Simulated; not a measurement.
The numbers below are computed, except where a source is named.
The selenium ion Se+, 33 electrons, occupied as [Ar] 3d10 4s2 4p3 (the NIST ground configuration). Level of theory: Dirac Kohn-Sham, PBE, spin-unpolarised, spherical densities, finite nucleus; open shells fill j = l - 1/2 first; Fermi nuclear charge, rms radius 4.14 fm (a radial shooting solver on a logarithmic mesh with Libxc functionals).

X-ray form factor f0, the Fourier transform of the density (f0(0) = 33):

| sin(theta)/lambda (1/angstrom) | f0 (electrons) |
|---|---|
| 0.05 | 32.448 |
| 0.1 | 30.982 |
| 0.15 | 29.029 |
| 0.2 | 26.983 |
| 0.25 | 25.060 |
| 0.3 | 23.323 |
| 0.4 | 20.295 |
| 0.5 | 17.632 |
| 0.6 | 15.234 |
| 0.8 | 11.370 |
| 1 | 8.833 |
| 1.25 | 7.050 |
| 1.5 | 6.069 |
| 2 | 4.778 |

Time and hardware: the run behind this took 0.16 s of wall time on one thread (processor not recorded).
